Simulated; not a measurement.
A geometry optimisation was started from the structure below. [Li(OH)]+ (intended: bonds Li1–O2, O2–H3), every atom displaced at random, sigma 0.20 A.

```xyz
3

Li    -1.0698    -0.7052    -0.7512
O      0.1824     0.2311     0.3279
H      0.8874     0.4742     0.4233
```
Charge +1, spin multiplicity 2.

**Question.** Does this structure survive relaxation with B3LYP (VWN5)/6-31G, unrestricted, and what comes out?

**Answer.** After 6 energy evaluations the energy has fallen by 55.1 kcal/mol and the intended bonds are there. The end point (C∞v): minimum.

Final geometry:
```xyz
3

Li    -1.1846    -0.7274    -0.7353
O      0.2186     0.1351     0.1373
H      0.9659     0.5923     0.5981
```

At the end point <S²> = 0.75. This linear structure has bending modes that are not degenerate, as happens for one component of a Π or Δ state; one real determinant describes such a state only in part. The multiplicity was held at 2; other spin states were not compared, and one may lie lower. Bonds are judged by distance (1.2 times the sum of covalent radii, 1.32 for bridging hydrogen, 1.5 where pieces are held stiffly; atoms across a flat four-ring of two O, N, S or halogen bridges, and doubly bridged s-block atoms, are not joined).
